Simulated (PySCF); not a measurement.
These are TPSSh-D3(BJ)/def2-TZVP // PBE-D3(BJ)/def2-SVP in PySCF values and carry that method's errors. Isolated molecules, 0 K electronic values unless said otherwise. 

Reference species: [Ti(CH3)4] (neutral, multiplicity 1).

```json
{
 "HOMO–LUMO gap": "4.79 eV",
 "mean_distance_from_the_central_atom_to_its_bonded_neighbours": "2.070 Å",
 "charge on the central atom (Mulliken)": "1.19 e"
}
```

Changed species: [Ti(CH3)3(H)] (1 of 4 CH3 replaced by H; the reference has 0 of 4 CH3 replaced by H).

Q: Give the shifts of the HOMO–LUMO gap, mean distance from the central atom to its bonded neighbours and charge on the central atom (Mulliken).

A: the HOMO–LUMO gap falls by 0.02 eV, to 4.77 eV; the mean distance from the central atom to its bonded neighbours drops by 0.098 Å, to 1.972 Å; the charge on the central atom (Mulliken) drops by 0.19 e, to 1.00 e.
